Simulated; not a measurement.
The nobelium ion No74+, configuration [Ar] 3d10.

All-electron calculation, Dirac Kohn-Sham, BLYP, spin-unpolarised, spherical densities, finite nucleus; Fermi nuclear charge, rms radius 5.9 fm (estimated from 0.836 A^(1/3) + 0.57 fm). Program: a radial shooting solver on a logarithmic mesh with Libxc functionals.

Energy parts (eV):
part                       energy
total                  -853184.07
kinetic                1148134.83
electron-nucleus      -2106457.44
Hartree                 115422.91
exchange-correlation    -10284.37

Orbitals (lengths in bohr, moments of r in powers of bohr; <r^-3> diverges for s and p1/2; r(max) is where P^2 peaks):
| orbital | occ. | eigenvalue (eV) | r(max) | <r^2> | <r^-3> |
|---|---|---|---|---|---|
| 1s1/2 | 2 | -154823.5 | 0.006635 | 0.0001928 | - |
| 2s1/2 | 2 | -34283.08 | 0.04108 | 0.002774 | - |
| 2p1/2 | 2 | -33433.96 | 0.02825 | 0.001853 | - |
| 2p3/2 | 4 | -26903.02 | 0.03854 | 0.002992 | 52190 |
| 3s1/2 | 2 | -12475.85 | 0.1157 | 0.01742 | - |
| 3p1/2 | 2 | -12093.22 | 0.1061 | 0.01537 | - |
| 3p3/2 | 4 | -10472.74 | 0.1254 | 0.02071 | 14380 |
| 3d3/2 | 4 | -9899.602 | 0.09521 | 0.01517 | 2596 |
| 3d5/2 | 6 | -9585.748 | 0.1002 | 0.01654 | 1871 |
| 4s1/2 | 0 | -6284.893 | 0.2417 | 0.06651 | - |
| 4p1/2 | 0 | -6115.411 | 0.2350 | 0.06371 | - |
| 4p3/2 | 0 | -5531.975 | 0.2644 | 0.07915 | 5428 |

The highest occupied level is 3d5/2 at -9585.7 eV. The electron density at the nucleus is 1.431e+07 e/bohr^3.

The run behind this needed 0.08 s (wall time) on one thread (processor not recorded).
